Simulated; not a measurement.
Species: Tl4+. Configuration: [Xe] 4f14 5d9 (the NIST ground configuration). Calculated with a radial shooting solver on a logarithmic mesh with Libxc functionals: scalar-relativistic Kohn-Sham, PBEsol, spin-polarised, spherical densities, point nucleus; open shells are filled with parallel spins first (spin-orbit coupling, left out, can overturn this in heavy ions).

Normalised radial functions P(r) = r R(r), r in bohr:

r,4f up,4f down,5d up
0.002004,0.0000,0.0000,0.0001
0.003112,0.0000,0.0000,0.0002
0.004831,0.0000,0.0000,0.0007
0.007502,0.0001,0.0001,0.0023
0.01165,0.0003,0.0003,0.0070
0.01809,0.0014,0.0014,0.0210
0.02808,0.0064,0.0064,0.0577
0.04395,0.0278,0.0279,0.1399
0.06825,0.1038,0.1039,0.2657
0.106,0.3214,0.3216,0.3353
0.1645,0.7706,0.7709,0.1240
0.2555,1.3194,1.3199,-0.3517
0.3967,1.4878,1.4883,-0.4274
0.6159,1.0383,1.0383,0.2838
0.9564,0.4167,0.4157,0.9459
1.485,0.0830,0.0824,0.8199
2.306,0.0063,0.0062,0.3204
3.609,0.0001,0.0001,0.0453
5.603,0.0000,0.0000,0.0015

4f up: eigenvalue -160.58 eV, 0 radial nodes, <r> = 0.467 bohr, 90 % of the charge inside 0.745 bohr. 4f down: eigenvalue -160.44 eV, 0 radial nodes, <r> = 0.467 bohr, 90 % of the charge inside 0.744 bohr. 5d up: eigenvalue -59.836 eV, 2 radial nodes at r = 0.186, 0.534 bohr, <r> = 1.30 bohr, 90 % of the charge inside 1.93 bohr.

The calculation behind this took 0.43 s of wall time on one thread of Arm Neoverse N1. The host was shared, so the time is rough.
